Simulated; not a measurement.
Species: C4H9O, charge 0, multiplicity 2. It need not be the lowest isomer of its formula. 
Geometry from a B3LYP-D3(BJ)/def2-TZVP optimisation:
SMILES: CC(C)C[O]
```xyz
14

C     -1.5872    -0.8095    -0.3891
C     -0.4879     0.0590     0.2198
C     -0.4238     1.4392    -0.4280
C      0.8632    -0.6557     0.1177
O      1.9248    -0.0221     0.6858
H     -2.5630    -0.3325    -0.2864
H     -1.6419    -1.7883     0.0932
H     -1.4097    -0.9716    -1.4562
H     -0.6949     0.1855     1.2881
H     -0.2590     1.3528    -1.5063
H      0.3920     2.0276    -0.0074
H     -1.3554     1.9872    -0.2768
H      0.8081    -1.6941     0.4940
H      1.1405    -0.7875    -0.9512
```
Charge 0, spin multiplicity 2.

Dipole moments at this geometry, in debye (magnitudes).

```tsv
level	program	dipole (D)
SVWN5/def2-TZVPD	unnamed code	2.34
PBE/def2-TZVPD	unnamed code	2.14
revPBE/def2-TZVPD	unnamed code	2.09
r2SCAN/def2-TZVPD	unnamed code	2.04
B97M-V/def2-TZVPD	unnamed code	1.95
B3LYP/def2-TZVPD	unnamed code	2.08
PBE0/def2-TZVPD	unnamed code	2.03
BHLYP/def2-TZVPD	unnamed code	1.98
CCSD(T)/aug-cc-pVDZ	unnamed code	1.95
```
